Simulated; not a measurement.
The numbers below are computed, except where a source is named.
Species: Md. Configuration: [Hg] 5f13 6p5.5 7s2 6d0.5 (fractional occupations, a model configuration). Code: a radial shooting solver on a logarithmic mesh with Libxc functionals. Model: scalar-relativistic Kohn-Sham, TASK exchange with Perdew-Wang LDA correlation, spin-unpolarised, spherical densities, finite nucleus; meta-GGA in the generalised Kohn-Sham scheme; Fermi nuclear charge, rms radius 5.89 fm (estimated from 0.836 A^(1/3) + 0.57 fm).

Unscreened Slater integrals over Kohn-Sham orbitals (hartree).

F0(6d,6d): 0.26344
F2(6d,6d): 0.12353
F4(6d,6d): 0.077852
F0(6d,7s): 0.24665
G2(6d,7s): 0.10329
F0(6d,5f): 0.36228
F2(6d,5f): 0.089266
F4(6d,5f): 0.043224
G1(6d,5f): 0.045482
G3(6d,5f): 0.033362
G5(6d,5f): 0.024907
F0(6d,6p): 0.34705
F2(6d,6p): 0.13479
G1(6d,6p): 0.13556
G3(6d,6p): 0.082866
F0(7s,7s): 0.23908
F0(7s,5f): 0.30736
G3(7s,5f): 0.013470
F0(7s,6p): 0.29840
G1(7s,6p): 0.026563
F0(5f,5f): 0.85994
F2(5f,5f): 0.42193
F4(5f,5f): 0.27455
F6(5f,5f): 0.20134
F0(5f,6p): 0.65863
F2(5f,6p): 0.28018
G2(5f,6p): 0.17668
G4(5f,6p): 0.13059
F0(6p,6p): 0.57526
F2(6p,6p): 0.31189

Derived for the open shells (J is the average intra-shell exchange parameter used in DFT+U). 5f: F4/F2 = 0.651, F6/F2 = 0.477, J = (286 F2 + 195 F4 + 250 F6)/6435 = 0.03489 hartree. 6p: J = F2/5 = 0.06238 hartree. 6d: Racah B = F2/49 - 5 F4/441 = 0.001638 hartree, C = 35 F4/441 = 0.006179 hartree, C/B = 3.77, F4/F2 = 0.630, J = (F2 + F4)/14 = 0.01438 hartree.

Run time: the run behind this needed 0.28 s of wall time on one thread (processor not recorded).
